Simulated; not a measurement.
Values are calculated unless marked as measured or tabulated.
Cm2+, 94 electrons, occupied as [Rn] 5f8 (the NIST ground configuration). Code: a radial shooting solver on a logarithmic mesh with Libxc functionals. Model: scalar-relativistic Kohn-Sham, XLYP, spin-polarised, spherical densities, finite nucleus; open shells are filled with parallel spins first (spin-orbit coupling, left out, can overturn this in heavy ions); Fermi nuclear charge, rms radius 5.8153 fm.

Normalised radial functions P(r) = r R(r), r in bohr:

r           5f up
0.002151   0.0000
0.002962   0.0000
0.004047   0.0000
0.005573   0.0000
0.007614   0.0001
0.01049    0.0002
0.01432    0.0006
0.01957    0.0018
0.02695    0.0052
0.03682    0.0142
0.0507     0.0370
0.06927    0.0861
0.09539    0.1807
0.1303     0.3178
0.178      0.4521
0.2452     0.4685
0.3349     0.2431
0.4613    -0.2258
0.6302    -0.7066
0.8678    -0.9499
1.186     -0.8736
1.62      -0.6252
2.23      -0.3587
3.047     -0.1698
4.196     -0.0602
5.733     -0.0141
7.895     -0.0017
10.79     -0.0001

5f up: eigenvalue -17.905 eV, 1 radial node at r = 0.401 bohr, <r> = 1.26 bohr, 90 % of the charge inside 2.04 bohr.

The calculation behind this took 0.3 s on one thread (processor not recorded).
